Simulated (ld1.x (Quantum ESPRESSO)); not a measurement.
Pseudopotential generation for bismuth (Bi): ultrasoft, PBE, scalar-relativistic.

Bi (Z = 83), ultrasoft, made with ld1.x (Quantum ESPRESSO) 7.5 (PBE, scalar-relativistic). Core [Xe], reference 4f14 5d10 6s2 6p1 (charge +2). Waves: 6s (bound): rcut 1.30, rcutus 1.55 bohr; 6s channel at -1.1 Ry: rcut 1.30, rcutus 1.55 bohr; 6p (bound): rcut 2.30, rcutus 2.45 bohr; 6p channel at -0.65 Ry: rcut 2.30, rcutus 2.45 bohr; 5d (bound): rcut 1.20, rcutus 1.60 bohr; 5d channel at -0.95 Ry: rcut 1.20, rcutus 1.60 bohr; 4f (bound): rcut 0.65, rcutus 0.80 bohr; 4f channel at -10.65 Ry: rcut 0.65, rcutus 0.80 bohr. Local part: all-electron potential smoothed inside 1.30 bohr (lloc = -1). Core correction: a·sin(br)/r model core, default radius (core density twice the valence density). Augmentation charge: PSQ, inside the norm-conserving radii.

**Question.** Does the generator finish with these settings?

**Answer.** No. ld1.x (Quantum ESPRESSO) 7.5 stopped with "compute_chi: chi too large beyond r_c": the function χ = (ε − T − V_loc)φ does not vanish beyond the cutoff radius.

Timing: the calculation behind this lasted 0.61 s of wall time on one thread (processor not recorded).
